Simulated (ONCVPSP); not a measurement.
## Before and after: ONCV potential for thorium (Th)

ONCVPSP 4.0.1 input, shortened (lines: element, Z, core and valence counts, functional; n l f; lmax; l rc ep ncon nbas qcut; lloc lpopt rc5 dvloc0; l nproj debl; icmod fcfact rcfact), PBE, fully relativistic:

```
  Th 90.00   13    5        4      upf
    1    0    2.00
    2    0    2.00
    2    1    6.00
    3    0    2.00
    3    1    6.00
    3    2   10.00
    4    0    2.00
    4    1    6.00
    4    2   10.00
    4    3   14.00
    5    0    2.00
    5    1    6.00
    5    2   10.00
    6    0    2.00
    6    1    6.00
    6    2    2.00
    7    0    1.00
    7    1    1.00
    3
    0    2.40    0.00    3    8    6.10
    1    2.55    0.00    4    8    5.70
    2    4.00    0.00    5    9    3.60
    3    2.40    0.05    4    9    4.00
    3    5    2.40    0.00
    0    2    2.10
    1    2    2.20
    2    3    0.70
    3    0    2.20
    0    0.00    0.00
```

Open shells are filled in proportion to 2j + 1.

In the f channel the program set the typed energies aside and used -0.171 Ha (j = l + 1/2; the other j can differ).

Change: scalar-relativistic. In the f channel the program set the typed energies aside and used -0.187 Ha.

Cutoffs: the cutoffs (Ha) at which the residual kinetic energy of the hardest occupied pseudo-wave falls to 1 and 0.1 mHa per electron; they do not see the model core or the augmentation charge, which bear on the density cutoff. Errors are all-electron minus pseudo energies relative to the spin-unpolarised reference configuration.

Question: Predict the effect on cutoff, ghosts and configuration errors.

Answer: The potential gets neither clearly harder nor softer (11 Ha and 13 Ha → 11 Ha and 13 Ha); both files keep a bound ghost (p, s); of the 3 tests that both files solve, the error grows in 3 and shrinks in 0 by more than 15 % and 0.3 meV (median size 0.2 → 1.6 meV).

```csv
quantity,base,changed
"cutoff, loose",11 Ha,11 Ha
"cutoff, tight",13 Ha,13 Ha
loose cutoff by channel,"s 11 Ha, p 10 Ha, d 4.5 Ha","s 11 Ha, p 10 Ha, d 4.3 Ha"
bound ghosts,"s, p3/2, p1/2","s, p"
GHOST(+) flags under 300 eV,"s at 5.3 eV, d5/2 at 111.4 eV","s at 5.1 eV, d at 115.5 eV"
"tests counted (converged, no solver errors)",3 of 4,3 of 4
"error for 6s2 6p6 6d2 7s2 7p0, meV [ΔE -3.19 → -3.26 eV]",+0.2,+0.8
"error for 6s2 6p6 6d2 7s1 7p0, meV [ΔE 3.70 → 3.63 eV]",+0.2,-1.6
"error for 6s2 6p6 6d3 7s1 7p0, meV [ΔE -1.77 → -1.84 eV]",-0.4,-3.4
s: phases at 2.44 bohr within 0.05 rad from the reference energy up to (Ha; the scan ends near 5),0.0,0.0
```

Base: The cutoffs count occupied waves only; projector 1 of the f channel, the hardest unoccupied one, needs 63 Ha at the loose tolerance. Tests not counted: 6s2 6p6 6d2 7s0 7p0 (solver warning, printed error -1.8 meV). Changed file: The cutoffs count occupied waves only; projector 1 of the f channel, the hardest unoccupied one, needs 63 Ha at the loose tolerance. Tests not counted: 6s2 6p6 6d2 7s0 7p0 (no result). A true bound ghost makes a file unfit for plane-wave use even where its test errors are small: the radial tests pick states by their node count and pass the ghost by.

Of two timed runs behind this, the shorter needed 5.7 s of wall time and the longer 9.2 s, on one thread (processor not recorded).
